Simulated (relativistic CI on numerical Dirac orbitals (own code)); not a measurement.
What each ingredient does to the levels of Lv58+

Base calculation: Dirac-Coulomb-Breit CI, separate exchange-only KLI orbitals for each configuration, model QED, unscaled Slater integrals.

Configuration list (outside the closed core [Ar] 3d10): 4s2 4p6 4d10 4f12, 4s2 4p6 4d9 4f13, 4s2 4p6 4d10 4f11 5s, 4s2 4p6 4d8 4f14, 4s2 4p6 4d10 4f10 5s2, 4s2 4p5 4d10 4f13, 4s2 4p6 4d10 4f11 5p, 4s2 4p6 4d10 4f10 5s 5p, 4s2 4p6 4d9 4f12 5s, 4s2 4p6 4d9 4f11 5s2, 4s2 4p6 4d10 4f11 5d, 4s2 4p6 4d8 4f13 5s, 4s2 4p4 4d10 4f14, 4s2 4p6 4d10 4f10 5s 5d, 4s2 4p6 4d10 4f10 5p2, 4s 4p6 4d10 4f13, 4s2 4p6 4d9 4f12 5p, 4s2 4p5 4d9 4f14, 4s2 4p6 4d10 4f11 5f, 4s2 4p6 4d10 4f11 6s, 4s2 4p6 4d10 4f11 5g, 4s2 4p6 4d8 4f13 5d, 4s2 4p5 4d10 4f11 5s2, 4s2 4p5 4d10 4f12 5s, 4p6 4d10 4f14, 4s2 4p6 4d10 4f11 6d, 4s 4p6 4d9 4f14, 4s2 4p6 4d10 4f11 7s, 4s2 4p4 4d10 4f13 5s, 4s2 4p4 4d10 4f13 5p, 4s 4p5 4d10 4f14, 4p6 4d10 4f13 5s. Levels of other configurations are missing.

The lowest level and the first level of each name with at least 55 % of one term (blank where a level has no safe partner in the second run):

```tsv
Level	Base (eV)	Shift (eV)
4s2 4p6 4d10 4f12 3H_6	0.000	0.000
4s2 4p6 4d10 4f12 3F_4	2.163	+0.001
4s2 4p6 4d10 4f12 3H_5	45.659	-0.148
4s2 4p6 4d10 4f12 3F_3	49.412	-0.148
4s2 4p6 4d10 4f12 3P_2	57.215	-0.148
4s2 4p6 4d10 4f12 1I_6	58.609	-0.146
4s2 4p6 4d10 4f12 3P_1	62.528	-0.148
4s2 4p6 4d10 4f12 3H_4	93.923	-0.296
4s2 4p6 4d10 4f11 5s 5I°_8	484.282	-3.184
4s2 4p6 4d10 4f11 5s 3D°_3	504.095	-3.181
4s2 4p6 4d10 4f11 5s 5I°_7	530.269	-3.332
4s2 4p6 4d10 4f11 5s 3P°_0	545.294	-3.330
4s2 4p6 4d10 4f11 5s 3I°_6	546.724	-3.329
4s2 4p6 4d9 4f13 3H°_6	547.749	+0.260
```

At this charge energies of transitions that change n are usually good to better than 1 %, and those within a shell (Δn = 0) to a few per cent.

(1) One thing was changed in a second run, which moved the levels as shown. Which?
A. valence Slater integrals scaled by 0.9
B. QED terms removed
C. Breit term removed
D. configuration mixing switched off

Results:

(1) B. QED terms removed. QED shifts follow the density of s (and p1/2) electrons at the nucleus, so configurations move by their count of such electrons; where none moves, the smaller shifts of p3/2 electrons and of j = l + 1/2 against j = l − 1/2 set the pattern.

LS names give the leading component of a level, which can be under half, so a name can repeat, a term be missing and a line seem to break the LS rules.

Timing: of two timed runs behind this, the shorter needed 14 s of wall time and the longer 17 s, on one thread (processor not recorded).
